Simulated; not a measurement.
All-electron atom: Ca3+ in [Ne] 3s2 3p3 4s2 (not the ground configuration). All-electron calculation, Dirac Kohn-Sham, LDA (Slater exchange, Perdew-Wang correlation), spin-unpolarised, spherical densities, point nucleus; open shells fill j = l - 1/2 first. Program: a radial shooting solver on a logarithmic mesh with Libxc functionals.

Normalised radial functions P(r) = r R(r) (large component), r in bohr:

```
   r/bohr * 2p3/2 (the largest magnitude, 1.69, reaches the edge; | marks zero)
 0.007019 *
 0.009067 |*
  0.01171 |*
  0.01513 | *
  0.01954 |  *
  0.02525 |   *
  0.03261 |     *
  0.04212 |         *
  0.05485 |             *
  0.07085 |                    *
  0.09153 |                            *
   0.1182 |                                     *
   0.1527 |                                             *
   0.1973 |                                                    *
   0.2548 |                                                      *
   0.3292 |                                                  *
   0.4286 |                                        *
   0.5537 |                          *
   0.7153 |              *
   0.9239 |     *
    1.193 | *
    1.542 *
    1.991 *
    2.572 *
     3.35 *
    4.327 *
    5.589 *
     7.22 *
```

2p3/2: eigenvalue -390.91 eV, 0 radial nodes, <r> = 0.328 bohr, 90 % of the charge inside 0.541 bohr.

Time and hardware: the calculation behind this took 0.11 s of wall time on one thread (processor not recorded).
